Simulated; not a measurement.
**Two structures, one formula**

Two relaxed structures of C₃H₃B, singlet (PBE0-D4/def2-TZVP; forces vanish, vibrations not checked).

A:

```json
{"atom": "B1", "x (Å)": "-2.2263", "y (Å)": "-0.1992", "z (Å)": "0.2459"}
{"atom": "C2", "x (Å)": "-0.8848", "y (Å)": "-0.0790", "z (Å)": "0.0978"}
{"atom": "C3", "x (Å)": "0.3803", "y (Å)": "0.0341", "z (Å)": "-0.0420"}
{"atom": "C4", "x (Å)": "1.6732", "y (Å)": "0.1497", "z (Å)": "-0.1848"}
{"atom": "H5", "x (Å)": "-3.3861", "y (Å)": "-0.3031", "z (Å)": "0.3740"}
{"atom": "H6", "x (Å)": "2.1349", "y (Å)": "0.0416", "z (Å)": "-1.1595"}
{"atom": "H7", "x (Å)": "2.3088", "y (Å)": "0.3558", "z (Å)": "0.6686"}
```

B:

| atom | x (Å) | y (Å) | z (Å) |
| --- | --- | --- | --- |
| B1 | 0.3790 | 0.0341 | -0.0419 |
| C2 | -1.0704 | -0.0955 | 0.1182 |
| C3 | -2.2677 | -0.2028 | 0.2505 |
| C4 | 1.7464 | 0.1564 | -0.1929 |
| H5 | -3.3231 | -0.2975 | 0.3671 |
| H6 | 2.2376 | 0.0531 | -1.1554 |
| H7 | 2.4085 | 0.3621 | 0.6422 |

Program: an electronic-structure code. Basis: def2-TZVPP. Cores are frozen in the correlated methods. B3LYP uses VWN-RPA correlation.

(1) Which structure is lower at CCSD(T), and by how much? (To be estimated.)

The T1 diagnostic stays at or below 0.018. The restricted Hartree–Fock reference is unstable towards an unrestricted one at one or more of these structures.

Answers

(1) Computed: B, by 0.431 eV (electronic energy, against the other). By their contacts, A is C₃H₃B ([BH][C][C][CH2]) and B is C₃H₃B ([CH][C][B][CH2]).

All methods give the same order:

```csv
method,E(B) − E(A) (eV)
PBE-D4,-0.169
r2SCAN-D4,-0.214
PBE0-D4,-0.256
B3LYP-D4,-0.261
wB97M-V,-0.417
HF,-0.514
MP2,-0.462
CCSD,-0.505
CCSD(T),-0.431
```

Labels in which every atom is bracketed show which atoms are joined, not bond orders.

For scale, one of the runs: CCSD(T)/def2-TZVPP, 166 basis functions, launched by `dft run in.yaml --threads 2 --pin off --events-out ev --progress --plain --max-ram 4352MiB`. The run took 20 s on 2 CPU threads of an Arm Neoverse V2 (shared host), with 1.4 GiB of host memory at its peak.
